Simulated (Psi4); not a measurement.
**MP2, SCS-MP2 and SOS-MP2 from spin components**

System: C$_{2}$HO$_{2}$ (SMILES O=[C-]C=O), charge -1, singlet, at a GFN2-xTB geometry (a gas-phase anion, which may not be bound at this level). Level: Psi4 with MP2/def2-SVP. Sums are taken with unrounded values, so a last digit can differ.

Here is a job for Psi4.
```
memory 2 GB

molecule mol {
-1 1
C     0.317138    0.547825   -0.195408
C    -0.035997   -0.708691    0.061981
O     0.812366    1.629497    0.083593
O    -1.139686   -1.345816    0.023272
H     0.931714   -1.304253   -0.054351
}

set {
  basis def2-svp
  reference rhf
}

energy('mp2')
print_variables()
```

It gave an SCF energy of -225.770052 Eh, a same-spin correlation energy of -0.170530 Eh and an opposite-spin one of -0.458161 Eh.

**Question.** Work out the MP2, SCS-MP2 (6/5 and 1/3) and SOS-MP2 (1.3 and 0) correlation and total energies.

**Answer.** MP2: -0.458161 + (-0.170530) = -0.628691 Eh, total -226.398743 Eh, as the program printed. SCS-MP2: 1.2 × (-0.458161) + (-0.170530)/3 = -0.606637 Eh, total -226.376688 Eh. SOS-MP2: 1.3 × (-0.458161) = -0.595610 Eh, total -226.365661 Eh. Opposite spins carry 73 % of the MP2 correlation; same-spin pairs are already kept apart by exchange.
